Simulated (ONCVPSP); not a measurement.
**PBE ONCV dataset for Cu (Z = 29), fully relativistic all-electron reference.**

ONCVPSP 4.0.1 input, shortened (lines: element, Z, core and valence counts, functional; n l f; lmax; l rc ep ncon nbas qcut; lloc lpopt rc5 dvloc0; l nproj debl; icmod fcfact rcfact), PBE, fully relativistic:

```
  Cu 29.00    4    3        4      upf
    1    0    2.00
    2    0    2.00
    2    1    6.00
    3    0    2.00
    3    1    6.00
    3    2   10.00
    4    0    1.00
    2
    0    2.35    0.00    4    7    2.40
    1    1.00    0.00    4    7   13.90
    2    1.00    0.00    4    9   15.20
    4    5    0.90    2.00
    0    1    3.20
    1    1    2.50
    2    3    3.30
    0    0.00    0.00
```

Open shells are filled in proportion to 2j + 1.

All-electron outer shells of the reference configuration (PBE, scalar-relativistic, ld1.x):

```csv
shell,level (eV),outermost node (bohr),outermost maximum (bohr)
3s,-114.70,0.29,0.61
3p,-72.14,0.26,0.62
3d,-5.04,–,0.60
4s,-4.61,0.89,2.27
```

Question: Estimate the cutoffs (Ha) at which the residual kinetic energy of the hardest occupied pseudo-wave falls to 1 and 0.1 mHa per electron.

Answer: 93 Ha and 105 Ha.

Question: Does the potential have ghost states?

Answer: Ghosts flagged at negative energy: s at -101.6 eV; no localised positive-energy state flagged. A true bound ghost makes a file unfit for plane-wave use.

Question: Which valence shell sets the plane-wave cutoff?

Answer: 3d: 93 Ha for 1 mHa per electron, against 47 Ha for 3p.

Its largest configuration-test error is -13 meV (3p6 3d9 4s0). 2 of 4 tests not solved or not reliable.

Timing: the ONCVPSP run behind this needed 6 s of wall time on one thread (processor not recorded).
